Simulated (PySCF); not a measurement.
Compound: C5H7BF2GaN.
Z-matrix (Å and degrees, PBE0-D3(BJ)/def2-SVP geometry), rows numbered from 1:
```
F 
B   1  1.3147
F   2  1.3147  1  118.07
C   2  1.5603  1  121.13  3  -179.95
C   4  1.3996  2  120.86  1  -179.32
C   5  1.3892  4  119.32  2  -179.75
N   6  1.3357  5  121.83  4    -0.09
Ga  7  2.1331  6  120.02  5  -178.39
C   7  1.3359  6  119.85  5     0.20
C   9  1.3893  7  121.86  6    -0.25
H   5  1.0918  4  120.84  2     0.08
H   6  1.0933  5  122.09  4   179.51
H   8  1.5838  7   97.97  6  -149.65
H   8  1.5840  7   97.86  6   -28.66
H   8  1.5833  7   99.40  6    90.82
H   9  1.0934  7  116.08  6   179.38
H  10  1.0918  4  120.89  2    -0.08
```

Computed with PySCF at PBE0/pcSseg-1, non-relativistic, on one gas-phase PBE0-D3(BJ)/def2-SVP geometry that isn't relaxed in the solvent. The solvent is an IEF-PCM continuum (Bondi radii, 1.10 Å for H, scaled by 1.2). Specific hydrogen bonds and non-electrostatic terms are outside this model. Spin–orbit coupling is left out although an atom past zinc is present.

Gas phase at PBE0/pcSseg-1: HOMO -7.44 eV, LUMO -3.00 eV, dipole 4.74 D.

**Question.** What does the continuum do to the energy, the frontier levels and the dipole at PBE0/pcSseg-1 in chloroform and tetrahydrofuran?

**Answer.** 
| solvent | ε | E(solvent) − E(gas) (kcal/mol) | polarisation term (kcal/mol) | distortion of the solute (kcal/mol) | HOMO (eV) | LUMO (eV) | dipole (D) |
| --- | --- | --- | --- | --- | --- | --- | --- |
| chloroform | 4.711 | -6.33 | -7.03 | 0.70 | -7.81 | -2.60 | 5.59 |
| tetrahydrofuran | 7.426 | -7.21 | -8.11 | 0.90 | -7.86 | -2.55 | 5.71 |

The polarisation term is half the interaction of the solute with the surface charges that it induces; the rest is the cost of distorting the solute's density. The sum is the electrostatic part of solvation alone. From chloroform to tetrahydrofuran the lowering changes by a factor 1.14, Onsager's factor (ε − 1)/(2ε + 1) by 1.14 and ε itself by 1.6.

**Question.** Which radius a makes the point-dipole formula ΔE = −[(ε − 1)/(2ε + 1)]·μ²/a³ give the value in tetrahydrofuran, with the gas-phase dipole?

**Answer.** μ = 1.866 au and |ΔE| = 0.01148 Eh give a = 2.63 Å; the farthest nucleus lies 4.08 Å from the centroid of the nuclei, so such a sphere wouldn't even hold the nuclei. The formula assumes a rigid point dipole at the centre of a sphere.

**Question.** Which IAO charges (PBE0/pcSseg-1) respond most in chloroform (means over atoms taken as equivalent)?

**Answer.** 
```json
{"atoms": "Ga8", "environment": "gallium bonded to N and 3 H", "gas (e)": "+0.209", "solvent (e)": "+0.227", "change": "+0.018"}
{"atoms": "H13/H14/H15", "environment": "hydrogen on gallium", "gas (e)": "-0.163", "solvent (e)": "-0.177", "change": "-0.014"}
{"atoms": "N7", "environment": "nitrogen bonded to 2 C and Ga", "gas (e)": "-0.161", "solvent (e)": "-0.171", "change": "-0.010"}
{"atoms": "H11/H17", "environment": "aromatic hydrogen", "gas (e)": "+0.174", "solvent (e)": "+0.184", "change": "+0.010"}
{"atoms": "B2", "environment": "three-coordinate boron", "gas (e)": "+0.733", "solvent (e)": "+0.741", "change": "+0.008"}
{"atoms": "H12/H16", "environment": "aromatic hydrogen", "gas (e)": "+0.178", "solvent (e)": "+0.183", "change": "+0.005"}
{"atoms": "C5/C10", "environment": "aromatic CH carbon", "gas (e)": "-0.129", "solvent (e)": "-0.125", "change": "+0.004"}
{"atoms": "F1/F3", "environment": "boron-bound fluorine", "gas (e)": "-0.303", "solvent (e)": "-0.307", "change": "-0.004"}
```

**Question.** Which Mayer bond orders change most in chloroform?

**Answer.** 
```
   bond  length (Å)    gas  solvent  change
 N7–Ga8       2.133  0.223    0.260  +0.037
Ga8–H15       1.583  0.939    0.922  -0.017
  C6–N7       1.336  1.330    1.315  -0.015
  N7–C9       1.336  1.330    1.315  -0.015
Ga8–H13       1.584  0.922    0.913  -0.009
  C5–C6       1.389  1.411    1.420  +0.009
 C9–C10       1.389  1.413    1.422  +0.009
Ga8–H14       1.584  0.920    0.912  -0.008
```

**Question.** How do the nuclear quadrupole coupling constants eQVzz/h respond in chloroform?

**Answer.** 
| nucleus | Q (barn) | gas (MHz) | solvent (MHz) | η gas | η solvent |
| --- | --- | --- | --- | --- | --- |
| 11B at B2 | 0.04059 | 3.45 | 3.47 | 0.58 | 0.59 |
| 14N at N7 | 0.02044 | -3.67 | -3.37 | 0.32 | 0.30 |
| 69Ga at Ga8 | 0.171 | 107.26 | 99.83 | 0.00 | 0.01 |

Run times: 3 timed runs behind this (PBE0/pcSseg-1 NMR shielding; inputs of 17 atoms) needed 56 to 75 s of wall time each, on one thread of Arm Neoverse V2. The hosts were shared, so the times are rough.
